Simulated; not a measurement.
Species: C₅H₁₂O, charge 0, multiplicity 1. 
Geometry from a B3LYP-D3(BJ)/def2-TZVP optimisation:
SMILES: CCC[C@H](C)O
```xyz
18

C     -2.7078    -0.6533    -0.4154
C     -1.5179     0.0262     0.2558
C     -0.2222    -0.1456    -0.5323
C      0.9870     0.5091     0.1175
C      2.2368     0.4064    -0.7456
O      1.1832    -0.1391     1.3803
H     -2.5390    -1.7282    -0.5173
H     -3.6239    -0.5148     0.1617
H     -2.8814    -0.2510    -1.4169
H     -1.3770    -0.3749     1.2610
H     -1.7252     1.0950     0.3754
H     -0.3435     0.2752    -1.5357
H     -0.0050    -1.2114    -0.6603
H      0.7579     1.5707     0.2909
H      3.0943     0.8693    -0.2502
H      2.0930     0.9136    -1.7019
H      2.4782    -0.6406    -0.9389
H      1.9499     0.2533     1.8107
```

Dipole moments at this geometry, in debye (magnitudes).

```csv
level,program,dipole (D)
SVWN5/def2-TZVPD,unnamed code,1.52
BLYP/def2-TZVPD,unnamed code,1.48
r2SCAN/def2-TZVPD,unnamed code,1.49
B97M-V/def2-TZVPD,unnamed code,1.46
B3LYP/def2-TZVPD,unnamed code,1.54
PBE0/def2-TZVPD,unnamed code,1.53
BHLYP/def2-TZVPD,unnamed code,1.61
r2SCANh/def2-TZVPD,unnamed code,1.52
r2SCAN0/def2-TZVPD,unnamed code,…
HSE06/def2-TZVPD,unnamed code,1.53
CAM-B3LYP/def2-TZVPD,unnamed code,1.59
wB97M-V/def2-TZVPD,unnamed code,1.55
wB97X-V/def2-TZVPD,unnamed code,1.57
CCSD(T)/aug-cc-pVDZ,unnamed code,…
```

Q: What belongs in the gaps?

A: 
- r2SCAN0/def2-TZVPD, dipole (D): 1.55
- CCSD(T)/aug-cc-pVDZ, dipole (D): 1.53
